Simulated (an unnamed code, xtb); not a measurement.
C4H9BS2: 9 structures ranked

9 gas-phase structures of C4H9BS2, from a drawn sample of its isomers (lower ones may exist). Each was relaxed with GFN2-xTB; where two conformers were screened, the lower at r2SCAN-D4/def2-SVP is listed:

A. `C[C@@H]1SBS[C@H]1C`, a singlet
B. `CCB1SCCS1`, a singlet
C. `CC[C@@H]1CSBS1`, a singlet
D. `B1CSCCCS1`, a singlet
E. `C[C@@H]1CSBCS1`, a singlet
F. `CC1(C)CSBS1`, a singlet
G. `CB1SCCCS1`, a singlet
H. `CB1SC[C@H](C)S1`, a singlet
I. `C[C@@H]1SBS[C@@H]1C`, a singlet

**Question.** Make a reasoned guess at their ranking by r2SCAN-D4/def2-SVP single-point energy.

**Answer.** Calculated order at r2SCAN-D4/def2-SVP: H (0.0), G (2.9), B (4.8), A (9.1), F (9.3), I (10.1), C (11.5), E (34.1), D (37.8) kcal/mol. Less than 1 kcal/mol parts A and F; F and I, so the order within those pairs means little.

Energies above the lowest of each column, in kcal/mol; the last columns are at PBE0-D3(BJ)/def2-SVP geometries and were run for some of them only (a dash: not run or not comparable):

```json
{"structure": "H", "GFN2-xTB": "8.0", "HF/STO-3G": "0.0", "r2SCAN-D4/def2-SVP": "0.0", "PBE0-D3(BJ)/def2-SVP": "0.0", "CCSD(T)/def2-SVP + ΔMP2/def2-TZVPP": "0.0"}
{"structure": "G", "GFN2-xTB": "12.0", "HF/STO-3G": "3.1", "r2SCAN-D4/def2-SVP": "2.9", "PBE0-D3(BJ)/def2-SVP": "2.6", "CCSD(T)/def2-SVP + ΔMP2/def2-TZVPP": "3.9"}
{"structure": "B", "GFN2-xTB": "12.7", "HF/STO-3G": "1.6", "r2SCAN-D4/def2-SVP": "4.8", "PBE0-D3(BJ)/def2-SVP": "4.2", "CCSD(T)/def2-SVP + ΔMP2/def2-TZVPP": "4.1"}
{"structure": "A", "GFN2-xTB": "0.2", "HF/STO-3G": "7.3", "r2SCAN-D4/def2-SVP": "9.1", "PBE0-D3(BJ)/def2-SVP": "8.5", "CCSD(T)/def2-SVP + ΔMP2/def2-TZVPP": "7.6"}
{"structure": "F", "GFN2-xTB": "0.0", "HF/STO-3G": "7.4", "r2SCAN-D4/def2-SVP": "9.3", "PBE0-D3(BJ)/def2-SVP": "9.1", "CCSD(T)/def2-SVP + ΔMP2/def2-TZVPP": "7.4"}
{"structure": "I", "GFN2-xTB": "1.6", "HF/STO-3G": "8.8", "r2SCAN-D4/def2-SVP": "10.1", "PBE0-D3(BJ)/def2-SVP": "9.6", "CCSD(T)/def2-SVP + ΔMP2/def2-TZVPP": "–"}
{"structure": "C", "GFN2-xTB": "2.5", "HF/STO-3G": "7.3", "r2SCAN-D4/def2-SVP": "11.5", "PBE0-D3(BJ)/def2-SVP": "–", "CCSD(T)/def2-SVP + ΔMP2/def2-TZVPP": "–"}
{"structure": "E", "GFN2-xTB": "25.6", "HF/STO-3G": "32.2", "r2SCAN-D4/def2-SVP": "34.1", "PBE0-D3(BJ)/def2-SVP": "–", "CCSD(T)/def2-SVP + ΔMP2/def2-TZVPP": "–"}
{"structure": "D", "GFN2-xTB": "28.3", "HF/STO-3G": "36.7", "r2SCAN-D4/def2-SVP": "37.8", "PBE0-D3(BJ)/def2-SVP": "–", "CCSD(T)/def2-SVP + ΔMP2/def2-TZVPP": "–"}
```

CCSD(T)/def2-SVP + ΔMP2/def2-TZVPP puts H lowest of those it was run on; GFN2-xTB picks F. CCSD(T)/def2-SVP + ΔMP2/def2-TZVPP orders those it was run on as H (0.0), G (3.9), B (4.1), F (7.4), A (7.6) kcal/mol. Less than 1 kcal/mol parts G and B; F and A, so the order within those pairs means little. Flexible structures stand in one conformer each, not always the lowest. Frequencies (GFN2-xTB) were run for A, B, F, G, H alone. ΔMP2 is the change of the MP2 energy from the smaller to the larger basis.

Over these structures GFN2-xTB departs from r2SCAN-D4/def2-SVP by 7.7 kcal/mol on average once a common shift is removed. The r2SCAN-D4/def2-SVP energy: about 2.1 s on a shared host (unnamed code).

Hardware used for the timed runs behind this: 4 threads of Arm Neoverse V2. The machines were shared with other jobs. The unnamed code was a development build.
